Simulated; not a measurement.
Neutral neptunium, configuration [Rn] 5f4 6d0.75 7s2 6f0.25 (fractional occupations, a model configuration). Method: Dirac Kohn-Sham, LDA (Slater exchange, VWN5 correlation), spin-unpolarised, spherical densities, finite nucleus; open shells fill j = l - 1/2 first; Fermi nuclear charge, rms radius 5.7436 fm; computed with a radial shooting solver on a logarithmic mesh with Libxc functionals.

Unscreened Slater integrals over Kohn-Sham orbitals (eV). Large and small components are both included. Empty in this configuration: 5f7/2.

\begin{tabular}{lr}
integral & value \\ \hline
F0(6f5/2,6f5/2) & 0.63162 \\
F2(6f5/2,6f5/2) & 0.41223 \\
F4(6f5/2,6f5/2) & 0.29753 \\
F0(6f5/2,6d3/2) & 0.72880 \\
F2(6f5/2,6d3/2) & 0.0068773 \\
G1(6f5/2,6d3/2) & 1.2717e-05 \\
G3(6f5/2,6d3/2) & 7.5832e-06 \\
F0(6f5/2,7s1/2) & 0.72880 \\
G3(6f5/2,7s1/2) & 1.5989e-05 \\
F0(6f5/2,5f5/2) & 0.72880 \\
F2(6f5/2,5f5/2) & 0.0015632 \\
F4(6f5/2,5f5/2) & 1.3456e-05 \\
G0(6f5/2,5f5/2) & 1.7534e-06 \\
G2(6f5/2,5f5/2) & 1.5088e-06 \\
G4(6f5/2,5f5/2) & 1.0624e-06 \\
F0(6f5/2,5f7/2) & 0.72880 \\
F2(6f5/2,5f7/2) & 0.0016918 \\
F4(6f5/2,5f7/2) & 1.6172e-05 \\
G2(6f5/2,5f7/2) & 1.5681e-06 \\
G4(6f5/2,5f7/2) & 1.1061e-06 \\
G6(6f5/2,5f7/2) & 8.2824e-07 \\
F0(6d3/2,6d3/2) & 8.2147 \\
F2(6d3/2,6d3/2) & 4.2029 \\
F0(6d3/2,7s1/2) & 6.9734 \\
G2(6d3/2,7s1/2) & 2.6886 \\
F0(6d3/2,5f5/2) & 10.297 \\
F2(6d3/2,5f5/2) & 3.3768 \\
G1(6d3/2,5f5/2) & 2.2536 \\
G3(6d3/2,5f5/2) & 1.5891 \\
F0(6d3/2,5f7/2) & 10.240 \\
F2(6d3/2,5f7/2) & 3.4481 \\
G3(6d3/2,5f7/2) & 1.6864 \\
G5(6d3/2,5f7/2) & 1.2351 \\
F0(7s1/2,7s1/2) & 6.3165 \\
F0(7s1/2,5f5/2) & 7.9557 \\
G3(7s1/2,5f5/2) & 0.54208 \\
F0(7s1/2,5f7/2) & 7.9283 \\
G3(7s1/2,5f7/2) & 0.58658 \\
F0(5f5/2,5f5/2) & 17.932 \\
F2(5f5/2,5f5/2) & 8.7216 \\
F4(5f5/2,5f5/2) & 5.6265 \\
F0(5f5/2,5f7/2) & 17.640 \\
F2(5f5/2,5f7/2) & 8.5564 \\
F4(5f5/2,5f7/2) & 5.5130 \\
G2(5f5/2,5f7/2) & 8.5468 \\
G4(5f5/2,5f7/2) & 5.5082 \\
G6(5f5/2,5f7/2) & 4.0173 \\
F0(5f7/2,5f7/2) & 17.360 \\
F2(5f7/2,5f7/2) & 8.4043 \\
F4(5f7/2,5f7/2) & 5.4097 \\
F6(5f7/2,5f7/2) & 3.9434 \\
\end{tabular}

Timing: the run behind this took 0.33 s on one thread (processor not recorded).
